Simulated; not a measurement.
Harmonic frequencies (cm⁻¹) at PBE0-D4/def2-TZVP from the program: 65, 101, 151, 309, 340, 552, 614, 627, 922, 939, 1223, 1315, 1407, 1463, 1468, 3090, 3191, 3198.

Each molecule was computed in one conformer, which needn't be the lowest.

Problem. Which molecule is it?
A. `CCOBCl`
B. `CB(O)Br`
C. `CCB(Cl)Cl`
D. `C[Se]B(F)F`

Solution. D.

Wall-clock times of runs on species here: PBE0-D4/def2-TZVP vibrational analysis (4 runs), 70 s to 2.4 min each. They ran on 2 to 4 threads of Arm Neoverse V1 or Intel Xeon Platinum 8581C (where recorded). Some shared hosts; development build.
